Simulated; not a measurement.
Values are calculated unless marked as measured or tabulated.
Orbital eigenvalues (eV) of neutral nobelium, [Rn] 5f14 7s2, at several levels of relativity; Dirac values are averaged over j with weights 2j + 1. Spin-unpolarised spherical Kohn-Sham, BLYP, point nucleus unless stated (finite: rms radius 5.8989 fm), a radial shooting solver on a logarithmic mesh with Libxc functionals. A level marked "c x" has the speed of light scaled by that factor.

| shell | non-rel. | Dirac, finite nucleus | Dirac, c x 5 | Dirac, c x 10 | change of magnitude, last against first (%) |
|---|---|---|---|---|---|
| 4p | -1360.7 | -1558.1 | -1366.7 | -1362.2 | +0.11 |
| 4d | -1072.7 | -1064.3 | -1072.6 | -1072.6 | 0.00 |
| 4f | -668.96 | -615.10 | -667.02 | -668.48 | -0.07 |
| 5s | -326.50 | -469.08 | -330.39 | -327.46 | +0.30 |
| 5p | -263.10 | -312.76 | -264.56 | -263.46 | +0.14 |
| 5d | -150.06 | -145.56 | -149.92 | -150.03 | -0.02 |
| 6s | -40.142 | -63.035 | -40.669 | -40.272 | +0.32 |
| 6p | -23.305 | -27.443 | -23.377 | -23.323 | +0.08 |
| 5f | -15.449 | -5.3932 | -15.048 | -15.348 | -0.65 |
| 7s | -3.2333 | -4.0688 | -3.2511 | -3.2377 | +0.14 |
| 6d (empty) | -1.9643 | - | -1.8899 | -1.9457 | -0.95 |
| 7p (empty) | -1.1634 | - | -1.1515 | -1.1604 | -0.25 |

Time and hardware: 4 timed runs behind this took 0.23 to 0.36 s of wall time each, on one thread (processor not recorded).
